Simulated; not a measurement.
The numbers below are computed, except where a source is named.
Task: The table gives one normalised radial function P(r) = r R(r) (large component) of Rn35+ in [Kr] 4d9.5 4f5 5d0.5 (r in bohr). Level of theory: Dirac Kohn-Sham, LDA (Slater exchange, Perdew-Wang correlation), spin-unpolarised, spherical densities, finite nucleus; open shells fill j = l - 1/2 first; Fermi nuclear charge, rms radius 5.6915 fm (a radial shooting solver on a logarithmic mesh with Libxc functionals).

r           P
0.001277   0.0081
0.00189    0.0165
0.002775   0.0330
0.004107   0.0655
0.006078   0.1262
0.008995   0.2330
0.01331    0.4024
0.0197     0.6256
0.02916    0.8153
0.0428     0.7562
0.06335    0.1822
0.09375   -0.7858
0.1387    -1.1372
0.2053     0.1259
0.3039     1.7672
0.4497     1.5975
0.6603     0.4909
0.9771     0.0394
1.446      0.0005
2.14       0.0000

Which n and l does it have? It may be an empty orbital.

Result: n = 4, l = 1: the number of nodes gives n - l - 1 = 2, the rise at small r points to l (this Dirac orbital starts outside the nucleus as r^gamma with gamma = sqrt((l + 1)^2 - (Z/c)^2) = 1.90; the j = 3/2 orbital of l + 1 starts with the same power, but with a smaller coefficient, and then steepens), and the extent must fit the shell. The curve is that of 4p3/2; the two j differ most near the nucleus, where j = l - 1/2 has the larger amplitude, and in heavy atoms j = l - 1/2 is also the more compact. 4p3/2: eigenvalue -1944.3 eV, 2 radial nodes at r = 0.0686, 0.200 bohr, <r> = 0.368 bohr, 90 % of the charge inside 0.528 bohr.

Timing: the calculation behind this took 0.18 s of wall time on one thread (processor not recorded).
